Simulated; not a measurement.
C2H5F3NNb⁻, that is Nb(NEt)F3 with one electron more. The state is a doublet with charge -1. Geometry PBE-D4/def2-SVP, that of the neutral singlet.

| atom | x (Å) | y (Å) | z (Å) |
| --- | --- | --- | --- |
| Nb1 | -0.3361 | 2.0976 | 0.5781 |
| N2 | 0.1340 | 0.5995 | -0.2022 |
| C3 | 0.4883 | -0.6537 | -0.7924 |
| C4 | -0.0314 | -1.8490 | 0.0134 |
| H5 | 0.0883 | -0.6912 | -1.8324 |
| H6 | 1.5977 | -0.7099 | -0.8867 |
| H7 | 0.2607 | -2.8017 | -0.4725 |
| H8 | 0.3840 | -1.8404 | 1.0409 |
| H9 | -1.1368 | -1.8211 | 0.0885 |
| F10 | 0.3266 | 3.4982 | -0.4958 |
| F11 | 0.4444 | 2.0798 | 2.2946 |
| F12 | -2.2197 | 2.0919 | 0.6665 |

In the def2 sets Nb takes a core potential; there is no spin–orbit coupling. At PBE-D4/def2-TZVPD, r2SCAN-D4/def2-TZVPD, PBE0-D4/def2-TZVPD the highest occupied level of the charge -1 doublet lies above zero (up to 2.47 eV). By energy differences it is unbound by 0.41 eV (vertical, against the charge 0 singlet, at r2SCAN-D4/def2-TZVPD) and held by the finite basis.

(1) Estimate the α-spin orbital energies around the gap (eV) with PBE-D4/def2-TZVPD, r2SCAN-D4/def2-TZVPD, PBE0-D4/def2-TZVPD.

Results:

(1) 
```tsv
orbital	PBE-D4/def2-TZVPD	r2SCAN-D4/def2-TZVPD	PBE0-D4/def2-TZVPD
HOMO−5	-5.30	-5.48	-6.44
HOMO−4	-4.96	-5.08	-6.16
HOMO−3	-4.96	-5.03	-5.88
HOMO−2	-2.01	-1.92	-2.50
HOMO−1	-1.97	-1.85	-2.32
HOMO	2.25	2.47	2.07
LUMO	2.38	2.78	3.31
LUMO+1	2.45	2.95	3.59
LUMO+2	2.64	3.18	3.90
LUMO+3	3.12	3.53	4.07
LUMO+4	3.23	3.63	4.25
LUMO+5	3.26	3.77	4.52
β HOMO	-1.92	-1.79	-2.27
β LUMO	2.54	3.18	3.40
```

Wall times with 12 atoms in the input: PBE-D4/def2-TZVPD single point, 20 s; PBE0-D4/def2-TZVPD single point, 38 s; r2SCAN-D4/def2-TZVPD single point, 46 s. They ran on 4 threads of Arm Neoverse V2. Launch command: `dft run in.yaml --threads 4 --pin off --events-out ev --progress --plain --max-ram 8704MiB`. This isn't a like-for-like benchmark. The hosts were shared with other jobs. The program was a development build.
